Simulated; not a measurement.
Consider the substitution at a C–Ge bond: `C[C](=S)[GeH3]` + CH₃NH₂ → `CNC(C)=S` + GeH₄.

Isolated molecules relaxed with PBE0-D4/def2-TZVP; ΔE leaves out vibrations. CBS: MP2 limit from def2 TZ/QZ plus the TZ coupled-cluster correction, frozen cores. DFT in def2-TZVPP. B3LYP here is the variant with VWN-RPA as its local correlation; programs differ in this. For Ge outer-core shells are correlated without core-valence functions, which leaves a few kJ/mol of doubt a bond. Scalar relativity is left out up to krypton.

Is it downhill or uphill in electronic energy at CCSD(T)/CBS, and by how much? (An estimate is asked.)

Computed: Downhill: ΔE = -46.5 kJ/mol.

What do these levels give: PBE-D4, r2SCAN-D4, PBE0-D4, ωB97X-V, B2PLYP, PBE, PBE0, B3LYP, SCS-MP2/def2-TZVPP, CCSD/def2-TZVPP, HF/def2-QZVPP, CCSD/CBS(def2)? (Best estimate.)

The program gave: PBE-D4 -67.0, r2SCAN-D4 -70.8, PBE0-D4 -67.2, ωB97X-V -64.0, B2PLYP -57.7, PBE -66.0, PBE0 -66.4, B3LYP -62.1, SCS-MP2/def2-TZVPP -46.5, CCSD/def2-TZVPP -47.7, HF/def2-QZVPP -62.3, CCSD/CBS(def2) -46.3 kJ/mol.

Largest T1 diagnostic among the species: 0.015.

In def2-TZVPP, CCSD(T) changes the Hartree–Fock value by +13.8 kJ/mol (the triples alone add −0.2 kJ/mol) and MP2 changes it by +12.3 kJ/mol.

Wall-clock times of runs on species here (5 to 12 atoms): PBE-D4/def2-TZVPP single point (4 runs), 0.8 to 2.6 s each; CCSD(T)/def2-TZVPP single point (4 runs), 2.8 s to 3.3 min each. They ran on 2 to 4 threads of Arm Neoverse V1 or Arm Neoverse V2 (where recorded). Some hosts were shared with other jobs. The program was a development build.
